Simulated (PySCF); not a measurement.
Compound: C₄H₁₂SeSi.
Geometry (PBE0-D3(BJ)/def2-SVP, Å), atoms numbered from 1 in this order:
```
atom  x, y, z in Å
C1    -0.5209   -0.8038    1.1164
C2    -0.5766   -0.1220   -0.2425
C3    -1.7174   -0.6903   -1.0803
C4    -0.7168    1.3869   -0.1011
Se5    1.0769   -0.5497   -1.3060
Si6    2.7150    0.0881    0.1322
H7    -1.4660   -0.6240    1.6575
H8     0.2942   -0.4113    1.7437
H9    -0.3822   -1.8903    1.0161
H10   -2.6782   -0.4806   -0.5808
H11   -1.6261   -1.7802   -1.2006
H12   -1.7510   -0.2326   -2.0808
H13   -0.7485    1.8798   -1.0833
H14    0.1137    1.8243    0.4733
H15   -1.6532    1.6225    0.4339
H16    3.9755   -0.0415   -0.6562
H17    2.5567    1.5041    0.5877
H18    2.8084   -0.7786    1.3469
```

The closed-shell ground state was solved at several levels (PySCF, density fitting, gas phase). The calculation is non-relativistic and has no spin–orbit coupling, an omission that weighs most on selenium.

```json
{"level": "PBE0/pcSseg-1", "basis functions": "193", "total energy (Eh)": "-2849.8243", "HOMO (eV)": "-6.52", "LUMO (eV)": "-0.04", "gap (eV)": "6.48", "dipole (D)": "1.80"}
{"level": "KT2/pcSseg-1", "basis functions": "193", "total energy (Eh)": "-2865.1036", "HOMO (eV)": "-5.45", "LUMO (eV)": "-1.06", "gap (eV)": "4.39", "dipole (D)": "1.71"}
```

Problem. What might CAM-B3LYP/def2-SVPD (241 basis functions) give for the same quantities?

Solution. Total energy -2850.2515 Eh, HOMO -7.77 eV, LUMO 0.76 eV, gap 8.53 eV, dipole 1.76 D.

Problem. Over all these levels, which gives the widest orbital gap and which the narrowest?

Solution. CAM-B3LYP/def2-SVPD (range-separated hybrid) has the widest, 8.53 eV, and KT2/pcSseg-1 (GGA) the narrowest, 4.39 eV. Functional and basis both differ between the two, so the spread mixes both effects.

Problem. How far do the dipole and the HOMO energy spread over the levels?

Solution. The dipole runs from 1.71 to 1.80 D (mean 1.76 D) and the HOMO from -7.77 to -5.45 eV.

Wall time of the runs with 18 atoms in the input: PBE0/pcSseg-1 NMR shielding, 23 s; KT2/pcSseg-1 NMR shielding, 32 s; TDDFT CAM-B3LYP/def2-SVPD, 96 s. They ran on one thread of Arm Neoverse V2. The times give a sense of scale, and aren't a controlled comparison. The hosts were shared with other jobs.
